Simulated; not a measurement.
Coupled-cluster diagnostics for W₂O₄⁺.

Geometry of the doublet (r2SCAN-D4/def2-SVP):

```tsv
atom	x (Å)	y (Å)	z (Å)
W1	-0.449	-0.890	1.056
W2	1.338	1.627	-1.016
O3	0.776	0.467	0.253
O4	-1.500	-0.281	2.241
O5	-1.386	-1.777	-0.046
O6	1.221	0.855	-2.487
```

In the def2 sets W takes a core potential; there is no spin–orbit coupling. Correlated methods freeze 4 core orbitals; core or outer-core shells of W are correlated, in sets that lack core-valence functions. No other spin state of charge 1 was run. The geometry of the doublet was relaxed on an unsound state (⟨S²⟩ 1.56, where a pure state has 0.75). Another isomer (doublet) lies 0.28 eV lower at PBE0-D4/def2-TZVP; other spin states weren't run for this one.

Problem. Estimate the CCSD(T) correlation energy, the shares of MP2 and (T), T1 and the reference's ⟨S²⟩ for: charge 1, doublet, own geometry in def2-SVP; and the rough time on 4 threads of Arm Neoverse V2 on a shared host.

Solution. 
```tsv
state	basis	correlation (eV)	MP2 share (%)	(T) share (%)	T1	⟨S²⟩ (pure)	wall time	remarks
charge 1, doublet, own geometry	def2-SVP	-37.638	99.7	5.1	0.042	2.15 (0.75)	2.2 min	spin-contaminated (⟨S²⟩ 2.15)
```
Customary marks for T1 are 0.02 (closed shells), 0.045 (open shells) and about 0.05 (3d metals). T1 exceeds 0.02 in 1 of 1 rows and 0.045 in 0; the higher it lies, the less the single-reference result can be trusted.
